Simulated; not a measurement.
Neutral lanthanum, 57 electrons, occupied as [Kr] 4d10 5s2 5p4 5d1 6s2 6p2 (not the ground configuration).

Method: non-relativistic Kohn-Sham, PBE, spin-polarised, spherical densities, point nucleus; open shells are filled with parallel spins first (spin-orbit coupling, left out, can overturn this in heavy ions); relativity is left out, which matters for an element this heavy; computed with a radial shooting solver on a logarithmic mesh with Libxc functionals.

Energy parts (eV):
part                      energy
total                 -223721.59
kinetic                223648.00
electron-nucleus      -528923.25
Hartree                 86889.97
exchange-correlation    -5336.30

Orbitals (lengths in bohr, moments of r in powers of bohr):
| orbital | occ. | eigenvalue (eV) | <r^2> |
|---|---|---|---|
| 1s up | 1 | -36936.68 | 0.0009494 |
| 1s down | 1 | -36936.53 | 0.0009494 |
| 2s up | 1 | -5725.934 | 0.01531 |
| 2s down | 1 | -5725.810 | 0.01531 |
| 2p up | 3 | -5410.206 | 0.01145 |
| 2p down | 3 | -5410.040 | 0.01145 |
| 3s up | 1 | -1233.411 | 0.1025 |
| 3s down | 1 | -1233.261 | 0.1024 |
| 3p up | 3 | -1097.668 | 0.09711 |
| 3p down | 3 | -1097.496 | 0.09710 |
| 3d up | 5 | -844.9224 | 0.07990 |
| 3d down | 5 | -844.7435 | 0.07989 |
| 4s up | 1 | -257.0283 | 0.5267 |
| 4s down | 1 | -256.6827 | 0.5264 |
| 4p up | 3 | -206.8094 | 0.5649 |
| 4p down | 3 | -206.4481 | 0.5640 |
| 4d up | 5 | -119.0404 | 0.6734 |
| 4d down | 5 | -118.5956 | 0.6693 |
| 5s up | 1 | -45.8434 | 2.794 |
| 5s down | 1 | -43.3385 | 2.789 |
| 5p up | 3 | -31.5435 | 3.406 |
| 5p down | 1 | -28.9878 | 3.441 |
| 5d up | 1 | -10.3015 | 6.236 |
| 5d down | 0 | -8.1118 | 6.677 |
| 6s up | 1 | -6.4798 | 16.72 |
| 6s down | 1 | -5.2247 | 17.47 |
| 6p up | 2 | -3.4639 | 24.09 |
| 6p down | 0 | -2.3343 | 26.75 |

The highest occupied level is 6p up at -3.464 eV. The configuration is held as typed, so some empty levels lie below it. The density falls to 0.001 e/bohr^3 at r = 5.92 bohr. Summed over all electrons, <r^2> = 120.7 bohr^2, which gives a Langevin (diamagnetic) susceptibility term of -95.6 x 10^-6 cm^3/mol. Spin moment in Bohr magnetons: 5. The electron density at the nucleus is 1.312e+05 e/bohr^3. The spin density at the nucleus is -0.774 e/bohr^3 (1s -0.276, 2s 0.004, 3s 0.010, 4s 0.239, 5s -1.019, 6s 0.268).

The calculation behind this needed 0.34 s of wall time on one thread (processor not recorded).
